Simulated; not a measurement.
Trial structure: [H8NSi3]+ (intended: bonds 8 H–Si, 3 N–Si), flat 2D drawing taken as the geometry.

```xyz
12

Si     0.0002    -1.9248     0.0000
N      0.0002    -0.1487     0.0000
Si     1.5382     0.7393     0.0000
Si    -1.5379     0.7393     0.0000
H     -1.2577    -2.6510     0.0000
H      1.2610    -2.6527     0.0000
H      2.7969     1.4659     0.0000
H      0.8073     2.0053     0.0000
H      2.2656    -0.5206     0.0000
H     -2.7991     1.4674     0.0000
H     -0.8078     2.0038     0.0000
H     -2.2668    -0.5232     0.0000
```
Charge +1, spin multiplicity 1.

Question: Describe the outcome of relaxing it with PBE0/def2-TZVP, restricted as run.

Answer: After 9 energy evaluations the energy has fallen by 18.4 kcal/mol and the intended bonds are there. The end point (C2v): saddle of order 4, 1364i, 1210i, 107i, 96i cm⁻¹. The lowest imaginary mode moves mainly H7, H10, H9, H12, H11. The symmetry of the start probably held the run here.
Pushed off the saddle, the structure relaxes by a further 140.2 kcal/mol and now the bonds are those of the previous point (now against before: N–Si 1.64/1.81 against 1.66/1.93 Å; sorted bond angles differing by up to 59°). The end point (C2v): minimum.

Final geometry:
```xyz
12

Si     0.0003    -1.8396    -0.1432
N      0.0000    -0.2074    -0.0322
Si     1.5456     0.7418     0.0323
Si    -1.5458     0.7412     0.0323
H     -1.2802    -2.5607    -0.1923
H      1.2811    -2.5602    -0.1923
H      1.5233     1.4733     1.3143
H      1.5228     1.6408    -1.1383
H      2.6218    -0.2706    -0.0370
H     -1.5238     1.4727     1.3143
H     -1.5233     1.6402    -1.1383
H     -2.6217    -0.2715    -0.0370
```

Another start of this set ends 0.23 kcal/mol lower at this level (bonds 9 H–Si, 3 N–Si, 1 Si–Si; C1).  The drop is so large because both SiH3 silicons, held planar and four-coordinate at the saddle, become roughly tetrahedral. Bonds are judged by distance (1.2 times the sum of covalent radii, 1.32 for bridging hydrogen, 1.5 where pieces are held stiffly; atoms across a flat four-ring of two O, N, S or halogen bridges, and doubly bridged s-block atoms, are not joined).
